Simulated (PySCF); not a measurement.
## Vibration and rotation of AtN

PBE0 constants of AtN, ³Σ⁻ (triplet), unpaired electrons π ↑↑ (PySCF, scalar-relativistic core potentials, basis sets At cc-pVTZ-PP with ECP60, N cc-pVTZ; masses 209.9871 and 14.0031 u):

```
ωe           : 585.6 cm⁻¹
ωexe         : 3.48 cm⁻¹
Be           : 0.29888 cm⁻¹
αe           : 0.00223 cm⁻¹
De to At + N : 1.81 eV
```

(1) What force constant and bond length do these constants imply?

(2) Estimate the centrifugal constant D from the Kratzer relation and find the Dunham coefficient a1.

Spin–orbit coupling is left out, which matters for elements this heavy, above all for dissociation energies. The state is the lowest determinant that a PBE0 search found; another state may lie lower at other levels.

## Answers

(1) Reduced mass μred = 13.128 u; k = 5.8918×10⁻⁷·μred·ωe² (u, cm⁻¹, mdyn/Å) = 2.65 mdyn/Å; Re = √(16.8576/(μred·Be)) (u, cm⁻¹, Å) = 2.073 Å.

(2) D = 4Be³/ωe² = 3.11e-07 cm⁻¹; a1 = −1 − αeωe/(6Be²) = -3.44.
